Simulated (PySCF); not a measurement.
Highest orbital energy against ionisation energy along the halogens

Calculated with PySCF 2.14, no spin-orbit coupling. Each cell gives −ε(HOMO) / ΔSCF in eV; NIST values include spin-orbit coupling, (s) semi-empirical, (t) theoretical.

```
                                 species              UHF              LDA              PBE             PBE0           r2SCAN  NIST (lowest levels)
     F²⁺ (aug-cc-pVDZ, non-relativistic)  63.777 / 62.231  51.612 / 63.205  51.597 / 62.925  54.809 / 62.975  52.789 / 63.197            62.708 (s)
Cl²⁺ (aug-cc-pV(D+d)Z, non-relativistic)  39.669 / 38.960  33.040 / 39.687  33.100 / 39.606  34.946 / 39.678  33.726 / 39.829       39.8 ± 0.11 (s)
Br²⁺ (aug-cc-pVDZ-PP with ECP10MDF, ECP)  35.163 / 34.625  29.352 / 35.187  29.338 / 35.028  31.003 / 35.155  29.965 / 35.395        34.871 ± 0.019
 I²⁺ (aug-cc-pVDZ-PP with ECP28MDF, ECP)  30.272 / 29.823  25.514 / 30.464  25.452 / 30.275  26.867 / 30.382  25.966 / 30.546         29.57 ± 0.025
At²⁺ (aug-cc-pVDZ-PP with ECP60MDF, ECP)  28.613 / 28.206  24.155 / 28.833  24.062 / 28.619  25.404 / 28.728  24.552 / 28.860      26.58 ± 0.05 (s)
```

Task: How far is −ε(HOMO) from ΔSCF on average for each method, and why?

Result: UHF 0.73 eV; LDA -6.74 eV; PBE -6.58 eV; PBE0 -4.78 eV; r2SCAN -6.17 eV. Hartree-Fock orbital energies lack relaxation and so exceed the ΔSCF value; semilocal functionals have convex E(N) from self-interaction, so their HOMO lies far too high; exact exchange moves hybrids part of the way back.

Timing: 4 of the runs behind this (PySCF) took 0.04 to 0.09 s of wall time each, on one thread of Arm Neoverse V1 or Arm Neoverse V2. The hosts were shared with other jobs. Work shared with other runs, such as the integrals, isn't counted.
